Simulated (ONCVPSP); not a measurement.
**Building the ONCV potential for praseodymium (Pr) (PBE, scalar-relativistic).**

| Quantity | Value |
| --- | --- |
| Element | praseodymium |
| Generator | ONCVPSP 4.0.1 |
| Type | optimised norm-conserving Vanderbilt (ONCV) |
| Functional | PBE |
| Relativity | scalar-relativistic |
| Frozen core | [Kr] 4d10 |
| Valence charge | 13 |
| Reference configuration | 4f3 5s2 5p6 6s1 (charge +1) |
| Partial waves | 5s+6s: rc 2.75 bohr, ncon 3, nbas 8, qcut 4.6 1/bohr, 2 projectors; 5p: rc 1.85 bohr, ncon 4, nbas 8, qcut 4.2 1/bohr, 1 projector; d scattering state at 0.41 Ha: rc 2.60 bohr, ncon 5, nbas 9, qcut 4.1 1/bohr, 2 projectors, debl 2.3 Ha; 4f: rc 1.25 bohr, ncon 4, nbas 8, qcut 11.4 1/bohr, 1 projector |
| Local potential | polynomial inside 1.05 bohr (lpopt 5, dvloc0 4 Ha) |
| Core correction | Teter function, fcfact 3.25, rcfact 1.3 |

In the d channel the program set the typed energies aside and used 0.050, 2.350 Ha.

All-electron outer shells of the reference configuration (PBE, scalar-relativistic, ld1.x):

```json
{"shell": "5s", "level (eV)": "-44.88", "outermost node (bohr)": "0.74", "outermost maximum (bohr)": "1.35"}
{"shell": "5p", "level (eV)": "-27.32", "outermost node (bohr)": "0.79", "outermost maximum (bohr)": "1.53"}
{"shell": "6s", "level (eV)": "-8.08", "outermost node (bohr)": "1.80", "outermost maximum (bohr)": "3.61"}
{"shell": "4f", "level (eV)": "-7.03", "outermost node (bohr)": "–", "outermost maximum (bohr)": "0.69"}
```

Task: Does the generator finish with these settings?

Result: Yes, a potential is produced and its reference levels are reproduced.

Task: Estimate the cutoffs (Ha) at which the residual kinetic energy of the hardest occupied pseudo-wave falls to 1 and 0.1 mHa per electron.

Result: 66 Ha and 166 Ha.

Task: What does a ghost test show?

Result: Ghosts flagged at negative energy: s at -93.8 eV, p at -11.2 eV; no localised positive-energy state flagged. A true bound ghost makes a file unfit for plane-wave use.

Task: Which valence shell sets the plane-wave cutoff?

Result: 4f: 66 Ha for 1 mHa per electron, against 29 Ha for 5p.

Tests left out (the all-electron energies of this program are off by 10 to 40 meV for near-neutral 4f atoms).

Time and hardware: the ONCVPSP run behind this took 4.7 s of wall time on one thread (processor not recorded).
